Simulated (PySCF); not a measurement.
A calculated (B3LYP, PySCF 2.14, cc-pVDZ-X2C, scalar relativity by spin-free X2C-1e) atom or ion has these occupied shells.

```tsv
shell	electrons	orbital energy (eV)	rms radius, mean of both spins (bohr)
1s α	1	-141905.8	0.0134
1s β	1	-141905.8	0.0134
2s α	1	-27469.1	0.0543
2s β	1	-27469.1	0.0543
2p α	3	-22359.9	0.0524
2p β	3	-22359.8	0.0524
3s α	1	-7159.0	0.139
3s β	1	-7158.5	0.139
3p α	3	-5757.8	0.146
3p β	3	-5757.2	0.146
3d α	5	-4584.7	0.135
3d β	5	-4584.2	0.135
4s α	1	-1940.9	0.297
4s β	1	-1940.6	0.297
4p α	3	-1480.2	0.323
4p β	3	-1479.9	0.323
4d α	5	-1037.4	0.337
4d β	5	-1037.1	0.337
4f α	7	-604.81	0.328
4f β	7	-604.20	0.328
5s α	1	-473.07	0.601
5s β	1	-471.38	0.601
5p α	3	-323.84	0.679
5p β	3	-321.67	0.679
5d α	5	-172.44	0.793
5d β	5	-169.68	0.793
6s α	1	-92.064	1.32
6s β	1	-90.273	1.32
6p α	3	-55.586	1.64
6p β	3	-54.336	1.64
5f α	7	-37.369	1.16
5f β	4	-35.754	1.16
```

(1) Name the element and its charge.

## Answers

(1) Fm³⁺ (fermium, charge +3), in [Rn] 5f11, one real determinant.
